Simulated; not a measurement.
Species: No XXIX. Configuration: [Xe] 4f14 5d6.

Method: scalar-relativistic Kohn-Sham, exchange-only LDA, spin-polarised, spherical densities, point nucleus; open shells are filled with parallel spins first (spin-orbit coupling, left out, can overturn this in heavy ions); computed with a radial shooting solver on a logarithmic mesh with Libxc functionals.

Energy parts (eV):
| part | energy |
|---|---|
| total | -986441.34 |
| kinetic | 1229633.06 |
| electron-nucleus | -2503111.73 |
| Hartree | 300996.22 |
| exchange | -13958.89 |

Orbitals (lengths in bohr, moments of r in powers of bohr):
orbital	occ.	eigenvalue (eV)	<1/r>	<r^2>	<r^4>
1s up	1	-151147.1	151.3	0.0001916	1.095e-07
1s down	1	-151147.0	151.3	0.0001916	1.095e-07
2s up	1	-30078.06	35.65	0.002826	0.00001420
2s down	1	-30076.64	35.65	0.002826	0.00001420
2p up	3	-24032.00	27.62	0.002708	0.00001474
2p down	3	-24030.70	27.62	0.002708	0.00001474
3s up	1	-8405.488	12.96	0.01817	0.0004997
3s down	1	-8404.657	12.96	0.01817	0.0004996
3p up	3	-6767.492	10.75	0.02050	0.0006571
3p down	3	-6766.627	10.75	0.02050	0.0006570
3d up	5	-5586.783	9.838	0.01724	0.0005153
3d down	5	-5585.605	9.838	0.01724	0.0005152
4s up	1	-2810.879	5.701	0.08159	0.009473
4s down	1	-2809.434	5.701	0.08157	0.009466
4p up	3	-2275.910	4.842	0.09839	0.01398
4p down	3	-2274.451	4.843	0.09832	0.01395
4d up	5	-1824.567	4.374	0.1055	0.01682
4d down	5	-1822.876	4.375	0.1053	0.01675
4f up	7	-1376.920	4.046	0.09713	0.01592
4f down	7	-1375.230	4.049	0.09687	0.01581
5s up	1	-1194.485	2.755	0.3075	0.1289
5s down	1	-1188.654	2.763	0.3064	0.1282
5p up	3	-1007.976	2.385	0.3797	0.1973
5p down	3	-1001.372	2.390	0.3789	0.1968
5d up	5	-834.7956	2.125	0.4510	0.2830
5d down	1	-827.9714	2.127	0.4510	0.2834

The highest occupied level is 5d down at -827.97 eV. The density falls to 0.001 e/bohr^3 at r = 1.49 bohr. For comparison, the ionisation energy in NIST's Atomic Spectra Database is 840 eV (theoretical). In exact Kohn-Sham theory the highest level is minus the ionisation energy, but local and semilocal functionals leave it too shallow, through self-interaction and a potential that decays too fast; potentials with the right tail come closer. Summed over all electrons, <r^2> = 9.115 bohr^2, which gives a Langevin (diamagnetic) susceptibility term of -7.22 x 10^-6 cm^3/mol.

Time and hardware: the calculation behind this took 0.31 s (wall time) on one thread (processor not recorded).
